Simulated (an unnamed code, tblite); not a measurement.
Cost and result up the ladder for trans-Ru(SiCl3)2(CO)4 (Si₂RuC₄Cl₆O₄) (17 atoms). Total charge 0; singlet. Geometry: r2SCAN-D4/def2-SVP.

| atom | x (Å) | y (Å) | z (Å) |
| --- | --- | --- | --- |
| Ru1 | 0.000 | -0.001 | -0.001 |
| Si2 | 0.280 | -1.848 | 1.593 |
| Cl3 | 1.825 | -3.158 | 1.116 |
| Cl4 | 0.653 | -1.215 | 3.540 |
| Cl5 | -1.438 | -3.022 | 1.707 |
| Si6 | -0.280 | 1.849 | -1.592 |
| Cl7 | -0.670 | 1.224 | -3.538 |
| Cl8 | -1.813 | 3.167 | -1.101 |
| Cl9 | 1.444 | 3.014 | -1.715 |
| C10 | -0.889 | -1.233 | -1.219 |
| O11 | -1.409 | -1.954 | -1.932 |
| C12 | 0.889 | 1.232 | 1.216 |
| O13 | 1.409 | 1.954 | 1.929 |
| C14 | 1.710 | -0.399 | -0.842 |
| O15 | 2.711 | -0.632 | -1.334 |
| C16 | -1.711 | 0.396 | 0.840 |
| O17 | -2.713 | 0.628 | 1.332 |

The unnamed code on 2 threads of AMD EPYC 7R13 on a shared host and a share (18 GiB) of an NVIDIA H100 80GB HBM3; xTB runs through tblite. Times are rough, summed over both states, and most runs start from the orbitals of an earlier one. ωB97M-V/def2-TZVP serves as the yardstick here, not as an exact answer. The other state is a doublet.

In the def2 sets Ru takes a core potential; there is no spin–orbit coupling. The xTB rows come from tblite. B3LYP takes the VWN-RPA correlation. Single mean-field runs in def2-TZVP are fitted with def2-universal-jkfit.

Raw xTB energies of ions are shifted by several eV.

| level | functions | wall time | vertical IE (eV) | difference from ωB97M-V/def2-TZVP (eV) |
| --- | --- | --- | --- | --- |
| GFN1-xTB | 113 | – | 13.46 | 4.28 |
| GFN2-xTB | 113 | – | 13.11 | 3.93 |
| LDA (SPW92)/def2-TZVP | 584 | 15 s | 8.83 | -0.35 |
| PBE-D4/def2-TZVP (with forces) | 584 | 20 s | 8.63 | -0.55 |
| r2SCAN-D4/def2-TZVP | 584 | 23 s | 8.81 | -0.37 |
| B3LYP-D4/def2-TZVP (with forces) | 584 | 23 s | 8.95 | -0.23 |
| PBE0-D4/def2-TZVP | 584 | 23 s | 8.99 | -0.19 |
| ωB97M-V/def2-TZVP | 584 | 25 s | 9.18 | 0.00 |
